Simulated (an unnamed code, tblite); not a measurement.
Cost and result up the ladder for BH2(NCS) (CH₂BNS) (6 atoms). Total charge 0; singlet. Geometry: B3LYP-D4/def2-TZVP.

```xyz
6

B    -0.188   -1.151    0.055
H     0.478   -1.875   -0.615
H    -1.040   -1.560    0.779
N     0.038    0.231   -0.010
C     0.230    1.404   -0.067
S     0.483    2.950   -0.142
```

The unnamed code on 4 threads of Arm Neoverse V2 on a shared host; xTB runs through tblite. Times are rough, summed over both states, and most runs start from the orbitals of an earlier one. PBE0-D4/def2-TZVP serves as the yardstick here, not as an exact answer. The other state is a triplet.

The xTB rows come from tblite.

xTB has no spin-polarisation term.

| level | functions | wall time | vertical triplet (eV) | difference from PBE0-D4/def2-TZVP (eV) |
| --- | --- | --- | --- | --- |
| GFN2-xTB | 23 | - | 3.05 | -0.13 |
| GFN1-xTB | 25 | - | 3.15 | -0.03 |
| PBE-D4/def2-TZVP (with forces) | 142 | 2.4 s | 2.97 | -0.21 |
| PBE0-D4/def2-TZVP | 142 | 3.7 s | 3.18 | 0.00 |
| r2SCAN-D4/def2-TZVP | 142 | 5.2 s | 3.01 | -0.17 |
